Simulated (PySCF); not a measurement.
C9H6N (doublet state).
SMILES with atom numbers: `[CH2:1]=[C:2][C:3]1=[CH:4][C@@H:5]2[C:6]([C:7]#[N:8])=[CH:9][C@H:10]12` (hydrogens: H11, H12 on C1; H13 on C4; H14 on C5; H15 on C9; H16 on C10)

Cartesian coordinates in Å at the GFN2-xTB level; atoms count from 1:
```
atom  x, y, z in Å
C1    -3.2381   -0.7351    0.6451
C2    -2.0426   -0.5191    0.2107
C3    -0.8404   -0.2341   -0.2748
C4     0.1479   -0.8707   -1.0233
C5     1.0764    0.2954   -0.9867
C6     1.9060    0.3515    0.3015
C7     3.1642   -0.1736    0.5848
N8     4.2110   -0.6052    0.7823
C9     0.9568    1.0129    0.9857
C10   -0.0045    1.0513   -0.1624
H11   -4.1196   -0.5039    0.0613
H12   -3.4267   -1.1760    1.6145
H13    0.2648   -1.8670   -1.3988
H14    1.5422    0.6591   -1.8969
H15    0.8674    1.3390    2.0051
H16   -0.4723    1.9843   -0.4537
```

The calculation used PySCF 2.14.0, UKS B3LYP, pcH-1 on C H N, non-relativistic, mean-field spin-orbit, GIAO. Isolated species at its GFN2-xTB geometry, gas phase. A GFN2-xTB geometry isn't a minimum of the functional, and hyperfine couplings can be far from their values at a DFT geometry. The SCF solution wasn't tested for stability. ⟨S²⟩ is 0.774 where a pure state has 0.75.

Where do the isotropic ENDOR lines of H11, H12, H14, H13, H16 and H15 fall at 339.2 mT, to first order?

ν± = |νn ± a/2|, one line for each electron-spin manifold; νn = |g_N| × 7.62259 MHz/T × B.

```json
{"nuclei": "H11", "isotope": "1H", "g_N": "5.5857", "νn (MHz)": "14.44", "a_iso (MHz)": "101.09", "lower line (MHz)": "36.10", "upper line (MHz)": "64.99"}
{"nuclei": "H12", "isotope": "1H", "g_N": "5.5857", "νn (MHz)": "14.44", "a_iso (MHz)": "98.61", "lower line (MHz)": "34.86", "upper line (MHz)": "63.75"}
{"nuclei": "H14", "isotope": "1H", "g_N": "5.5857", "νn (MHz)": "14.44", "a_iso (MHz)": "45.44", "lower line (MHz)": "8.28", "upper line (MHz)": "37.16"}
{"nuclei": "H13", "isotope": "1H", "g_N": "5.5857", "νn (MHz)": "14.44", "a_iso (MHz)": "-43.31", "lower line (MHz)": "7.21", "upper line (MHz)": "36.10"}
{"nuclei": "H16", "isotope": "1H", "g_N": "5.5857", "νn (MHz)": "14.44", "a_iso (MHz)": "-6.24", "lower line (MHz)": "11.32", "upper line (MHz)": "17.56"}
{"nuclei": "H15", "isotope": "1H", "g_N": "5.5857", "νn (MHz)": "14.44", "a_iso (MHz)": "-1.03", "lower line (MHz)": "13.93", "upper line (MHz)": "14.96"}
```

Which pairs are centred on the nuclear Larmor frequency, and which on half the coupling?

Centred on νn, since |a| < 2νn: H16 and H15. Centred on |a|/2 and split by 2νn: H11, H12, H14 and H13.

At what field would the lower line of H13 fall to zero frequency?

Where νn = |a|/2, that is B = 21.66 MHz/(5.5857 × 7.62259 MHz/T) = 509 mT, as far as first order holds there.

The SMILES draws the unpaired electron on C2; the largest computed Mulliken spin population is on C4 (0.70 against 0.54).

Time and hardware: the PySCF run behind this (16 atoms in its input) took 1.7 min of wall time on one thread of Arm Neoverse V1, with a peak memory of 1 GiB. The host was shared with other jobs, which can slow a run.
